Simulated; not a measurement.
Task: Cm2+, 94 electrons, occupied as [Rn] 5f6.5 6d1.5 (fractional occupations, a model configuration). All-electron calculation, scalar-relativistic Kohn-Sham, r2SCAN, spin-polarised, spherical densities, finite nucleus; open shells are filled with parallel spins first (spin-orbit coupling, left out, can overturn this in heavy ions); meta-GGA in the generalised Kohn-Sham scheme; Fermi nuclear charge, rms radius 5.8153 fm. Program: a radial shooting solver on a logarithmic mesh with Libxc functionals. Some entries of the table are withheld. Estimate them.

orbital  occ.  eigenvalue (eV)  r(max) (bohr)
1s down     1        -128859.3       0.007508
1s up       1        -128859.3       0.007508
2s up       1        -24549.10        0.04517
2s down     1        -24549.07        0.04517
2p up       3        -20088.70        0.03908
2p down     3        -20088.67        0.03908
3s up       1        -6314.512         0.1282
3s down     1        -6313.365         0.1282
3p up       3        -5084.823         0.1320
3p down     3        -5083.613         0.1320
3d up       5        -4082.181         0.1083
3d down     5        -4081.244         0.1082
4s up       1        -1672.533         0.2848
4s down     1        -1671.984         0.2849
4p up       3        -1270.119         0.3062
4p down     3        -1269.773         0.3063
4d up       5        -886.7520         0.3089
4d down     5        -886.3090         0.3090
4f up       7        -490.2425         0.2667
4f down     7        -489.2804         0.2669
5s up       1        -395.9848         0.5874
5s down     1        -392.6642         0.5856
5p up       3        -270.0013         0.6537
5p down     3        -265.4089         0.6512
5d up       5        -141.6921         0.7319
5d down     5        -136.1085         0.7288
6s up       1         -74.3710          1.231
6s down     1         -69.6381          1.239
6p up       3         -43.1765          1.471
6p down     3         -39.5069          1.485
5f up     6.5         -24.4367         0.9111
5f down     0         -18.7801         0.9099
6d up     1.5         -15.7894            (1)
6d down     0         -12.6210            (2)

Result: 
(1) 6d up r(max) (bohr): 2.049
(2) 6d down r(max) (bohr): 2.058

Timing: the calculation behind this took 0.27 s of wall time on one thread (processor not recorded).
